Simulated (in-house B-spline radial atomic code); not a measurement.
Orbital energies and mean radii along the 90-electron series, configuration [Rn] 5f4. The effective charge is n√(-2ε), a non-relativistic measure. Computed with a B-spline radial code for spherical atoms: non-relativistic Hartree-Fock, average of the configuration, point nuclei.

For ions that NIST doesn't list, the configuration is carried over from the isoelectronic series.

This level leaves out relativity, spin-orbit splitting included, which matters for heavy ions.

```csv
ion,Z,energy of 6s (Eh),mean radius of 6s (bohr),energy of 5f (Eh),mean radius of 5f (bohr),energy of 4d (Eh),mean radius of 4d (bohr),energy of 6p (Eh),mean radius of 6p (bohr),effective charge of 6s
Rg21+,111,-18.131,0.98173,-21.433,0.61443,-77.451,0.27293,-16.607,1.0157,36.13
Cn22+,112,-19.299,0.96164,-22.979,0.60064,-80.671,0.26947,-17.729,0.9936,37.276
Fl24+,114,-21.724,0.92411,-26.2,0.5751,-87.309,0.26279,-20.062,0.95253,39.549
Mc25+,115,-22.981,0.90655,-27.876,0.56323,-90.727,0.25957,-21.274,0.9334,40.678
Lv26+,116,?,?,?,?,?,?,?,?,?
Ts27+,117,?,?,?,?,?,?,?,?,?
Og28+,118,-26.93,0.85805,-33.158,0.53075,-101.37,0.25037,-25.085,0.88084,44.034
```

(1) Fill in the row of Lv26+.

(2) Fill in the row of Ts27+.

(3) How does the screening of 6s change?

Answers

(1) energy of 6s (Eh): -24.268; mean radius of 6s (bohr): 0.88971; energy of 5f (Eh): -29.594; mean radius of 5f (bohr): 0.55191; energy of 4d (Eh): -94.21; mean radius of 4d (bohr): 0.25643; energy of 6p (Eh): -22.515; mean radius of 6p (bohr): 0.91511; effective charge of 6s: 41.801.

(2) energy of 6s (Eh): -25.585; mean radius of 6s (bohr): 0.87356; energy of 5f (Eh): -31.355; mean radius of 5f (bohr): 0.5411; energy of 4d (Eh): -97.758; mean radius of 4d (bohr): 0.25336; energy of 6p (Eh): -23.785; mean radius of 6p (bohr): 0.89761; effective charge of 6s: 42.92.

(3) Z less the effective charge goes from 74.87 at Z = 111 to 73.97 at Z = 118.

Time and hardware: 7 timed runs behind this took 0.08 to 0.14 s of wall time each (median 0.13 s), on one thread (processor not recorded).
